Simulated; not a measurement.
Results of a calculation; reference values are marked as such.
Pd+, configuration [Ar] 3d10 4s2 4p5 4d9 5p1 (not the ground configuration).

Level of theory: Dirac Kohn-Sham, PBE, spin-unpolarised, spherical densities, finite nucleus; open shells fill j = l - 1/2 first; Fermi nuclear charge, rms radius 4.5318 fm (a radial shooting solver on a logarithmic mesh with Libxc functionals).

Energy parts (eV):
part                       energy
total                 -137265.641
kinetic                143372.714
electron-nucleus      -331929.854
Hartree                 55195.285
exchange-correlation    -3903.786

Orbitals (lengths in bohr, moments of r in powers of bohr; <r^-3> diverges for s and p1/2; r(90%) holds 90 % of the orbital's charge):
[
 {"orbital": "1s1/2", "occ.": "2", "eigenvalue (eV)": "-24172.45", "r(90%)": "0.0571", "<r^-3>": "-", "small-component weight": "2.83e-02"},
 {"orbital": "2s1/2", "occ.": "2", "eigenvalue (eV)": "-3545.203", "r(90%)": "0.214", "<r^-3>": "-", "small-component weight": "5.91e-03"},
 {"orbital": "2p1/2", "occ.": "2", "eigenvalue (eV)": "-3289.965", "r(90%)": "0.192", "<r^-3>": "-", "small-component weight": "5.92e-03"},
 {"orbital": "2p3/2", "occ.": "4", "eigenvalue (eV)": "-3130.536", "r(90%)": "0.199", "<r^-3>": "3252", "small-component weight": "5.69e-03"},
 {"orbital": "3s1/2", "occ.": "2", "eigenvalue (eV)": "-655.3057", "r(90%)": "0.559", "<r^-3>": "-", "small-component weight": "1.65e-03"},
 {"orbital": "3p1/2", "occ.": "2", "eigenvalue (eV)": "-554.5247", "r(90%)": "0.560", "<r^-3>": "-", "small-component weight": "1.59e-03"},
 {"orbital": "3p3/2", "occ.": "4", "eigenvalue (eV)": "-526.7315", "r(90%)": "0.575", "<r^-3>": "576.2", "small-component weight": "1.53e-03"},
 {"orbital": "3d3/2", "occ.": "4", "eigenvalue (eV)": "-348.2550", "r(90%)": "0.564", "<r^-3>": "87.75", "small-component weight": "1.42e-03"},
 {"orbital": "3d5/2", "occ.": "6", "eigenvalue (eV)": "-342.7130", "r(90%)": "0.569", "<r^-3>": "82.82", "small-component weight": "1.40e-03"},
 {"orbital": "4s1/2", "occ.": "2", "eigenvalue (eV)": "-103.6598", "r(90%)": "1.36", "<r^-3>": "-", "small-component weight": "4.14e-04"},
 {"orbital": "4p1/2", "occ.": "2", "eigenvalue (eV)": "-72.2902", "r(90%)": "1.49", "<r^-3>": "-", "small-component weight": "3.60e-04"},
 {"orbital": "4p3/2", "occ.": "3", "eigenvalue (eV)": "-67.7312", "r(90%)": "1.53", "<r^-3>": "94.52", "small-component weight": "3.42e-04"},
 {"orbital": "4d3/2", "occ.": "4", "eigenvalue (eV)": "-20.4312", "r(90%)": "2.15", "<r^-3>": "8.742", "small-component weight": "2.09e-04"},
 {"orbital": "4d5/2", "occ.": "5", "eigenvalue (eV)": "-19.8946", "r(90%)": "2.18", "<r^-3>": "8.156", "small-component weight": "2.05e-04"},
 {"orbital": "5s1/2", "occ.": "0", "eigenvalue (eV)": "-13.4148", "r(90%)": "4.02", "<r^-3>": "-", "small-component weight": "5.40e-05"},
 {"orbital": "5p1/2", "occ.": "1", "eigenvalue (eV)": "-8.1651", "r(90%)": "5.13", "<r^-3>": "-", "small-component weight": "3.33e-05"},
 {"orbital": "5p3/2", "occ.": "0", "eigenvalue (eV)": "-7.8527", "r(90%)": "5.28", "<r^-3>": "6.466", "small-component weight": "3.13e-05"}
]

The highest occupied level is 5p1/2 at -8.165 eV. The configuration is held as typed, so some empty levels lie below it. Summed over all electrons, <r^2> = 44.78 bohr^2, which gives a Langevin (diamagnetic) susceptibility term of -35.5 x 10^-6 cm^3/mol. The density falls to 0.001 e/bohr^3 at r = 4.25 bohr. The electron density at the nucleus is 1.328e+05 e/bohr^3.

Time and hardware: the calculation behind this took 0.16 s of wall time on one thread (processor not recorded).
